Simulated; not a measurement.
Spin states of FeO ([O]=[Fe]). Each multiplicity (3, 5, 7) was relaxed separately from this start (or a copy with other small noise):

```xyz
2

Fe     0.0096    -0.0159    -0.7955
O     -0.0096     0.0159     0.7955
```

Charge 0. Energies are electronic, without zero-point terms. Only these multiplicities were tried. The multiplicity alone is fixed; the spatial state is the one that the search reached.

Results with B3LYP (VWN5)/def2-TZVP (unrestricted):

```tsv
state	ΔE (kcal/mol)	<S²>	point group	bonding	Hessian
triplet	20.5	3.01	C∞v	same bonds	minimum
quintet	0.0	6.04	C∞v	same bonds	minimum
septet	21.6	12.02	C∞v	same bonds	minimum
```

- triplet: Distances (Å): Fe1–O2 1.585.
- quintet: Bond lengths (Å): Fe1–O2 1.608.
- septet: Bond lengths (Å): Fe1–O2 1.680.

triplet: <S²> is 3.01 against 2.00 for a pure state, so the energy is that of a mixture of spin states.
